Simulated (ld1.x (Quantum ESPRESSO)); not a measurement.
## Logarithmic derivatives: Np, ultrasoft

neptunium, ultrasoft, made with ld1.x (Quantum ESPRESSO) 7.5 (Wu–Cohen, scalar-relativistic). Core [Rn], reference 5f4 6d0 7s0 7p0 (charge +3). Waves: 7s (bound, empty): rcut 2.15, rcutus 2.85 bohr; 7s channel at 0.25 Ry: rcut 2.15, rcutus 2.85 bohr; 7p (bound, empty): rcut 2.80, rcutus 3.70 bohr; 7p channel at -0.85 Ry: rcut 2.80, rcutus 3.70 bohr; 6d (bound, empty): rcut 3.30, rcutus 4.10 bohr; 6d channel at -0.55 Ry: rcut 3.30, rcutus 4.10 bohr; 5f (bound): rcut 1.00, rcutus 1.20 bohr; 5f channel at -1.5 Ry: rcut 1.00, rcutus 1.20 bohr. Local part: all-electron potential smoothed inside 2.20 bohr (lloc = -1). Core correction: none. Augmentation charge: PSQ, radius 0.75 bohr.

The phase is arctan(r·u′/u) with u = r·R(r), unwrapped; energies in Ry, scanned from -4 to 5 Ry. A pole is an energy at which the radial function vanishes at the test radius. The pseudo phase is shifted by a multiple of π to meet the all-electron one at the reference energy, and phase errors are pseudo minus all-electron; the curves can meet again beyond the range given. Levels narrower than the energy grid can be missing from the lists of poles. n/a: not evaluated, since a narrow level or a reset projector energy made the automatic matching unsafe.

Q: For each channel, where are the poles, and over which energies does the pseudopotential scatter like the atom?

A:

```json
{"channel": "s", "radius (bohr)": "4.48", "reference energy (Ry)": "-1.62", "poles, all-electron": "-1.34, 1.66", "poles, pseudo": "-1.34, 1.51", "unbroken range about the reference energy with phases within 0.05 rad": "below 2.2", "phase error 1 Ry above the reference energy (rad)": "-0.003"}
{"channel": "p", "radius (bohr)": "4.48", "reference energy (Ry)": "-1.18", "poles, all-electron": "-0.53, 2.75", "poles, pseudo": "-0.53, 1.82, 4.76", "unbroken range about the reference energy with phases within 0.05 rad": "n/a", "phase error 1 Ry above the reference energy (rad)": "n/a"}
{"channel": "d", "radius (bohr)": "4.48", "reference energy (Ry)": "-1.65", "poles, all-electron": "-1.57, 0.77, 4.41", "poles, pseudo": "-1.57, 0.52, 2.77", "unbroken range about the reference energy with phases within 0.05 rad": "below 0.5", "phase error 1 Ry above the reference energy (rad)": "-0.001"}
{"channel": "f", "radius (bohr)": "4.48", "reference energy (Ry)": "-1.99", "poles, all-electron": "0.11, 2.80", "poles, pseudo": "0.11, 2.81", "unbroken range about the reference energy with phases within 0.05 rad": "n/a", "phase error 1 Ry above the reference energy (rad)": "n/a"}
```

Note: ghost state, extra bound levels that the all-electron valence spectrum of the same l lacks: p at -39.8 eV (s not tested). A true bound ghost makes a file unfit for plane-wave use. Its overlap operator is not positive definite in a basis up to 400 Ry (lowest eigenvalue s -0.03), so the file is unfit for use: the generalised eigenproblem breaks down once the basis is large enough, and its test numbers describe a broken file.

Phases in the d channel:

| E (Ry) | all-electron | pseudo |
| --- | --- | --- |
| -4.00 | 1.436 | 1.435 |
| -3.52 | 1.422 | 1.421 |
| -3.04 | 1.402 | 1.401 |
| -2.56 | 1.369 | 1.367 |
| -2.08 | 1.287 | 1.284 |
| -1.60 | -1.514 | -1.514 |
| -1.12 | -1.850 | -1.852 |
| -0.64 | -2.349 | -2.350 |
| -0.16 | -4.283 | -4.302 |
| 0.32 | -4.612 | -4.647 |
| 0.80 | -4.717 | -4.811 |
| 1.28 | -4.792 | -5.927 |
| 1.76 | -4.897 | -7.684 |
| 2.24 | -5.307 | -7.799 |
| 2.72 | -7.419 | -7.849 |
| 3.20 | -7.711 | -7.887 |
| 3.68 | -7.792 | -7.927 |
| 4.16 | -7.836 | -7.986 |
| 4.64 | -7.870 | -8.140 |

The phases are scanned on a grid, which can step over a narrow ghost, so a range of agreement may be shorter than given.

Cost: the run behind this took 3.3 s on one thread (processor not recorded).
